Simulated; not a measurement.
Program: an electronic-structure code.

Input file:

```yaml
crystal:
  periodic: [false, false, false]
  atoms:
    - { symbol: C, position_ang: [-0.537723, -1.548865, -0.166053] }
    - { symbol: O, position_ang: [-0.267639, -0.256696, -0.739103] }
    - { symbol: C, position_ang: [0.581238, 0.536706, -0.059738] }
    - { symbol: O, position_ang: [-0.148545, 1.544797, 1.10946] }
    - { symbol: B, position_ang: [0.381418, 2.056145, 0.005938] }
    - { symbol: F, position_ang: [0.52798, 3.259413, -0.545474] }
    - { symbol: H, position_ang: [-1.088425, -2.129812, -0.929414] }
    - { symbol: H, position_ang: [0.406997, -2.077579, 0.092516] }
    - { symbol: H, position_ang: [-1.162355, -1.446344, 0.746527] }
    - { symbol: H, position_ang: [1.390254, 0.011135, 0.48844] }
basis:
  gaussian: { orbitals: def2-SVP }
hamiltonian:
  xc: revpbe
neb:
  order_check: false
  images: 7
  f_tol: 0.05
  max_iterations: 8
  max_displacement: 0.5
  optimiser: fire
  final_atoms:
    - { symbol: C, position_ang: [-0.63415377, -1.52008581, -0.0170968] }
    - { symbol: O, position_ang: [-0.67677006, -0.14618953, -0.44471136] }
    - { symbol: C, position_ang: [0.46366046, 0.55748646, -0.31898021] }
    - { symbol: O, position_ang: [0.6639483, 1.34624217, 1.18147554] }
    - { symbol: B, position_ang: [0.45371748, 2.04096905, 0.07096561] }
    - { symbol: F, position_ang: [0.3219561, 3.31970107, -0.27593183] }
    - { symbol: H, position_ang: [0.23250278, -2.05303398, -0.46794831] }
    - { symbol: H, position_ang: [-0.56633153, -1.58094293, 1.08964677] }
    - { symbol: H, position_ang: [-1.57459135, -1.99245286, -0.35713007] }
    - { symbol: H, position_ang: [1.39926159, -0.02279364, -0.45719034] }
  initial_path:
    images:
      - { positions_ang: [[-0.537723, -1.548865, -0.166053], [-0.267639, -0.256696, -0.739103], [0.581238, 0.536706, -0.059738], [-0.148545, 1.544797, 1.10946], [0.381418, 2.056145, 0.005938], [0.52798, 3.259413, -0.545474], [-1.088425, -2.129812, -0.929414], [0.406997, -2.077579, 0.092516], [-1.162355, -1.446344, 0.746527], [1.390254, 0.011135, 0.48844]] }
      - { positions_ang: [[-0.53089799, -1.50457153, -0.19686981], [-0.40496691, -0.2365607, -0.42998955], [0.52748894, 0.53075748, 0.12677479], [-0.05203664, 1.59677182, 1.12987837], [0.42829733, 1.98957119, -0.05289016], [0.47591722, 3.02097229, -0.79504743], [-1.08595925, -1.90776117, -1.00359529], [0.45295015, -1.89940974, -0.0639246], [-1.08830348, -1.646226, 0.62693548], [1.36071063, 0.00535635, 0.66182721]] }
      - { positions_ang: [[-0.52407297, -1.46027807, -0.22768663], [-0.54229483, -0.21642539, -0.12087611], [0.47373988, 0.52480897, 0.31328758], [0.04447172, 1.64874664, 1.15029674], [0.47517665, 1.92299738, -0.11171831], [0.42385444, 2.78253157, -1.04462085], [-1.0834935, -1.68571033, -1.07777658], [0.4989033, -1.72124047, -0.22036521], [-1.01425196, -1.84610801, 0.50734396], [1.33116727, -0.00042229, 0.83521441]] }
      - { positions_ang: [[-0.51724796, -1.4159846, -0.25850344], [-0.67962274, -0.19629009, 0.18823734], [0.41999081, 0.51886045, 0.49980037], [0.14098008, 1.70072146, 1.1707151], [0.52205598, 1.85642357, -0.17054647], [0.37179166, 2.54409086, -1.29419428], [-1.08102775, -1.4636595, -1.15195787], [0.54485646, -1.54307121, -0.37680581], [-0.94020044, -2.04599001, 0.38775245], [1.3016239, -0.00620094, 1.00860162]] }
      - { positions_ang: [[-0.51042295, -1.37169113, -0.28932025], [-0.81695065, -0.17615479, 0.49735079], [0.36624175, 0.51291193, 0.68631316], [0.23748844, 1.75269629, 1.19113347], [0.5689353, 1.78984976, -0.22937463], [0.31972888, 2.30565015, -1.54376771], [-1.078562, -1.24160866, -1.22613916], [0.59080961, -1.36490194, -0.53324642], [-0.86614892, -2.24587201, 0.26816093], [1.27208054, -0.01197959, 1.18198882]] }
      - { positions_ang: [[-0.54135565, -1.4087898, -0.22126439], [-0.7819055, -0.16866347, 0.26183525], [0.39059643, 0.52405556, 0.43498982], [0.3441034, 1.65108276, 1.18871899], [0.54013085, 1.85262958, -0.15428957], [0.32028569, 2.55916288, -1.22680874], [-0.7507958, -1.44446499, -1.03659145], [0.30152432, -1.41891219, -0.12752312], [-1.04325953, -2.18251723, 0.11183818], [1.3038758, -0.0146831, 0.77219403]] }
      - { positions_ang: [[-0.57228836, -1.44588847, -0.15320853], [-0.74686036, -0.16117216, 0.02631972], [0.41495111, 0.53519919, 0.18366647], [0.45071837, 1.54946923, 1.1863045], [0.51132639, 1.9154094, -0.07920451], [0.32084249, 2.81267561, -0.90984977], [-0.42302961, -1.64732132, -0.84704373], [0.01223904, -1.47292244, 0.27820018], [-1.22037014, -2.11916244, -0.04448457], [1.33567106, -0.01738661, 0.36239924]] }
      - { positions_ang: [[-0.60322107, -1.48298714, -0.08515266], [-0.71181521, -0.15368084, -0.20919582], [0.43930578, 0.54634283, -0.06765687], [0.55733333, 1.4478557, 1.18389002], [0.48252194, 1.97818923, -0.00411945], [0.3213993, 3.06618834, -0.5928908], [-0.09526341, -1.85017765, -0.65749602], [-0.27704624, -1.52693268, 0.68392347], [-1.39748075, -2.05580765, -0.20080732], [1.36746633, -0.02009012, -0.04739555]] }
      - { positions_ang: [[-0.63415377, -1.52008581, -0.0170968], [-0.67677006, -0.14618953, -0.44471136], [0.46366046, 0.55748646, -0.31898021], [0.6639483, 1.34624217, 1.18147554], [0.45371748, 2.04096905, 0.07096561], [0.3219561, 3.31970107, -0.27593183], [0.23250278, -2.05303398, -0.46794831], [-0.56633153, -1.58094293, 1.08964677], [-1.57459135, -1.99245286, -0.35713007], [1.39926159, -0.02279364, -0.45719034]] }
  spring: -5.0
```

Command:

```bash
$ dft run input.yaml --threads 2 --pin off --max-ram 3072MiB --backend cpu --events-out ev --progress --plain --runs-dir out
```

Does this input run?

The program refused the input.

```
Error: invalid value for `neb.spring`: must be finite and > 0; got -5 eV/Å²
```

The revPBE/def2-SVP path search behind this (10 atoms in its input) lasted 0.04 s of wall time on 2 threads of Intel Xeon 6975P-C (Granite Rapids). The host was shared, and the program was a development build.
